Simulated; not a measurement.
Reactions of `O[Si](F)([AlH2])CCl`.

Gas-phase electronic energies from the program, PBE0-D4/def2-TZVP geometries. CBS: MP2 limit from def2 TZ/QZ plus the TZ coupled-cluster correction, frozen cores. This one scheme is used for every species. Functionals use def2-TZVPP. Elements past krypton have def2 core potentials. For I outer-core shells are correlated without core-valence functions, which leaves a few kJ/mol of doubt a bond. One conformer a species, not always the lowest. Close contacts that the SMILES don't draw, and that count in the energies: Cl···Al 2.57 Å in `O[Si](F)([AlH2])CCl`; Al···F 2.08 Å in `C=C(F)[SiH2][O][AlH2]`.

```csv
reaction,r2SCAN-D4 (kJ/mol),PBE-D4 (kJ/mol),CCSD(T)/CBS(def2) (kJ/mol)
`O[Si](F)([AlH2])CCl` → `C[Si](F)(Cl)[O][AlH2]`,-354,-318,-355
`O[Si](F)([AlH2])CCl` + `C#C[SiH3]` → `C#C[SiH2][AlH2]` + `O[SiH](F)CCl`,4,8,3
`O[Si](F)([AlH2])CCl` → `[CH3][Al]([Cl])[SiH](O)F`,-224,-211,-222
`O[Si](F)([AlH2])CCl` + HI → `ClCI` + `O[SiH](F)[AlH2]`,89,83,78
`O[Si](F)([AlH2])CCl` → `[AlH2][CH2]Cl` + `O[Si]F`,170,158,153
`O[Si](F)([AlH2])CCl` + `C=C(F)[SiH2]O` → `C=C(F)[SiH2][O][AlH2]` + `O[SiH](F)CCl`,-178,-147,-182
`O[Si](F)([AlH2])CCl` + H₂ → `O[SiH](F)CCl` + `[AlH3]`,-4,10,-11
```

Largest T1 diagnostic: 0.015, for `O[Si]F`.

Wall times of runs on species here (2 to 12 atoms): PBE-D4/def2-TZVPP single point (15 runs), 0.1 to 5.5 s each; CCSD(T)/def2-TZVPP single point (15 runs), 0.1 s to 7 min each. They ran on 2 to 4 threads of various Arm Neoverse and Intel Xeon processors (where recorded). Some hosts were shared, and the program was a development build.
